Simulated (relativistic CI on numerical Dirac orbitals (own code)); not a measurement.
# Fr⁴⁹⁺: sensitivity of the levels to the model

Base calculation: Dirac-Coulomb-Breit CI, orbitals from a KLI potential per configuration, model QED (radiative potential, 1s self-energy scaled to tabulated hydrogen-like ionisation energies), unscaled Slater integrals.

Configuration list (outside the closed core [Ar] 3d10): 4s2.4p6.4d2, 4s2.4p6.4d.4f, 4s2.4p5.4d3, 4s2.4p5.4d2.4f, 4s.4p6.4d3, 4s.4p6.4d2.4f, 4s2.4p6.4d.5s, 4s2.4p6.4f.5s, 4s2.4p6.4d.5p, 4s2.4p6.4d.5d, 4p6.4d3.4f, 4s2.4p5.4d2.5s, 4s2.4p6.4d.5f, 4s.4p6.4d.4f.5s, 4s2.4p6.4d.5g, 4s2.4p6.5s.5p, 4s2.4p5.4d2.5d, 4s.4p6.4d2.5s, 4s2.4p6.4d.6s, 4s2.4p6.4d.6d, 4s2.4p6.4f2, 4s2.4p5.4f3, 4s.4p6.4f3, 4p6.4d4, 4p5.4d5, 4p5.4d4.4f, 4s2.4p6.4f.5p, 4s2.4p5.4f2.5p, 4s.4p6.4f2.5p, 4s2.4p6.5s2, 4s2.4p5.4f.5s2, 4s.4p6.4f.5s2, 4s2.4p6.5p2, 4s2.4p5.4f.5p2, 4s.4p6.4f.5p2, 4p6.4d3.5s, 4p5.4d4.5s, 4p5.4d3.4f.5s, 4s.4p6.4d.5s2, 4s.4p5.4d.4f.5s2, 4p6.4d.4f.5s2. Double excitations out of closed p, d and f shells are left out; levels of such configurations are missing from the list, as are those of other unlisted configurations, and high levels can miss mixing partners. These lack a partner that the ground configuration has and come out too high: 4s2.4p5.4d2.5s, 4s2.4p5.4d2.5d, 4s.4p6.4d2.5s.

The lowest level and the first level of each name with at least 55 % of one term (blank where a level has no safe partner in the second run):

```
              Level  Base (cm⁻¹)  Shift (cm⁻¹)
   4s2.4p6.4d2 3F_2            0             0
   4s2.4p6.4d2 3P_0        92472         +1753
   4s2.4p6.4d2 3F_3       346112          -217
   4s2.4p6.4d2 3P_1       402104         +2870
   4s2.4p6.4d2 1G_4       402816         +1978
   4s2.4p6.4d2 3F_4       725436          +869
   4s2.4p6.4d2 1S_0       859124         -1368
4s2.4p6.4d.4f 3H°_4      2342102              
  4s2.4p5.4d3 3P°_1      2407501              
  4s2.4p5.4d3 3I°_7      2414220
```

At this charge energies of transitions that change n are usually good to better than 1 %, and those within a shell (Δn = 0) to a few per cent.

Question: One thing was changed in a second run, which moved the levels as shown. Which?
A. QED terms removed
B. only the first configuration
C. Breit term removed

Answer: B. Only the first configuration. With fewer configurations the levels that remain lose their mixing partners.

LS names give the leading component of a level, which can be under half, so a name can repeat, a term be missing and a line seem to break the LS rules.

Timing: of two timed runs behind this, the shorter needed 0.06 s of wall time and the longer 16 s, on one thread of Arm Neoverse V1. The hosts were shared with other jobs, which can slow a run.
